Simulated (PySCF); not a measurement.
Structure problem from calculated spectra and properties.

Formula: C5H3F3NP.

| Item | Value |
| --- | --- |
| Dipole | 3.09 D [PBE0/def2-SVPD] |
| Rotational structure | rotational constants A, B, C: 2.763, 0.714, 0.630 GHz [GFN2-xTB] |
| UV, strongest line | among the 8 lowest singlet transitions: S8 at 6.93 eV (179 nm, f = 0.234) [TDDFT PBE0/def2-SVPD] |
| NMR, other nuclei | isotropic shieldings of nuclei other than C and H, by class: -97 (1 N), 250 (3 F), 80 (1 P) ppm [GIAO PBE0/pcSseg-1] |
| 13C NMR | chemical shifts (computed TMS as zero) by class: 191.3 (1 C), 177.3 (1 C), 152.1 (1 C), 132.6 (1 C), 128.2 (1 C) ppm [GIAO PBE0/pcSseg-1] |
| Triplet | lowest triplet excitation (Tamm–Dancoff): 3.13 eV [TDA PBE0/def2-SVPD] |

Gas-phase values; electronic properties from PySCF, density fitting. Levels stand in brackets. Isolated species at its GFN2-xTB geometry, gas phase. NMR values are class means; diastereotopic atoms form classes of their own.

Question: Give a SMILES that accounts for the data.

Answer: Numbering: `[F:1][C:2]([F:3])([F:4])[c:5]1[cH:6][cH:7][p:8][cH:9][n:10]1`. 5 carbons fall into 5 classes; from least to most shielded: aromatic CH next to a ring nitrogen [C9] (191.3 ppm), aromatic CH carbon [C7] (177.3 ppm), substituted aromatic carbon [C5] (152.1 ppm), CF3 carbon [C2] (132.6 ppm), aromatic CH carbon [C6] (128.2 ppm). The other shieldings belong to: -97 ppm, pyridine-type nitrogen [N10]; 250 ppm, fluorine of a CF3 group [F1/F3/F4]; 80 ppm, phosphorus bonded to 2 C [P8]. The optimised geometry has point group Cs and is an asymmetric top. Structure: `FC(F)(F)c1ccpcn1`. Computed isomers that give other values at the same levels: `FC(F)(F)c1ncccp1` (rotational constant A: 2.246 GHz; this holds for the one conformer computed); `FC(F)(F)c1cpccn1` (13C chemical shifts (computed TMS as zero) by class: 159.7 (1 C), 157.2 (1 C), 156.3 (1 C), 156.2 (1 C), 131.8 (1 C) ppm). The assignments are read from this structure; whether some other isomer fits the data as well wasn't checked.

Shape of the structure used: `[F:1][C:2]([F:3])([F:4])[c:5]1[cH:6][cH:7][p:8][cH:9][n:10]1`: F1–C2–C5–C6 59°.

Cost: 4 timed runs behind this (inputs of 13 atoms) took 34 to 66 s of wall time each, on one thread of various Arm Neoverse processors (where recorded). For example: PBE0/pcSseg-1 NMR shielding (2 runs), 34 to 51 s each; TDDFT PBE0/def2-SVPD, 62 s. Each time covers all that its run computed. Some hosts were shared, so the times are rough.
